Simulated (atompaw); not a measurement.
Scattering properties, PAW (atompaw) potential for Mg

atompaw 4.2.0.5 input, output lines left out:

```
Mg 12
GGA-PBE loggrid 1500 logderivrange -6 5 276
3 3 0 0 0 0
3 0 1.5
3 1 0.5
0 0 0
c
c
v
v
v
2
2.90 2.75 2.70 1.65
y
0.05
n
n
y
0.4
n
custom polynom2 7 10 vanderbiltortho sinc
3 0 troulliermartins
2.90
2.65
0.90
2.90
2.90
```

The phase is arctan(r·u′/u) with u = r·R(r), unwrapped; energies in Ry, scanned from -6 to 5 Ry. A pole is an energy at which the radial function vanishes at the test radius. The pseudo phase is shifted by a multiple of π to meet the all-electron one at the reference energy, and phase errors are pseudo minus all-electron; the curves can meet again beyond the range given. Levels narrower than the energy grid can be missing from the lists of poles.

```csv
channel,radius (bohr),reference energy (Ry),"poles, all-electron","poles, pseudo",unbroken range about the reference energy with phases within 0.05 rad,phase error 1 Ry above the reference energy (rad)
s,2.91,-0.38,"-5.94, 0.79","-1.53, 0.79",-1.5 to 2.3,+0.001
p,2.91,-0.13,"-3.50, 1.46","-3.50, 1.29",below 1.5,-0.023
d,2.91,0.40,2.09,"0.66, 3.80",below 0.6,-2.996
```

A Bessel basis up to 400 Ry misses an occupied level by 0.28 Ry, so cutoffs were not judged. Note: ghost state, extra bound levels that the all-electron valence spectrum of the same l lacks: s at -21.2 eV (other channels not judged).

Phases in the p channel:

```
E (Ry)  all-electron  pseudo
 -6.00         1.425   1.425
 -5.52         1.418   1.419
 -5.04         1.411   1.411
 -4.56         1.401   1.401
 -4.08         1.390   1.390
 -3.60         1.365   1.365
 -3.12        -1.776  -1.776
 -2.64        -1.798  -1.799
 -2.16        -1.828  -1.829
 -1.68        -1.871  -1.872
 -1.20        -1.942  -1.943
 -0.72        -2.087  -2.088
 -0.24        -2.534  -2.535
  0.24        -3.883  -3.892
  0.72        -4.471  -4.491
  1.20        -4.654  -4.688
  1.68        -4.753  -4.819
  2.16        -4.834  -4.996
  2.64        -4.929  -5.624
  3.12        -5.100  -7.265
  3.60        -5.635  -7.615
  4.08        -7.031  -7.726
  4.56        -7.518  -7.784
```

The atompaw run behind this took 0.8 s of wall time on one thread (processor not recorded).
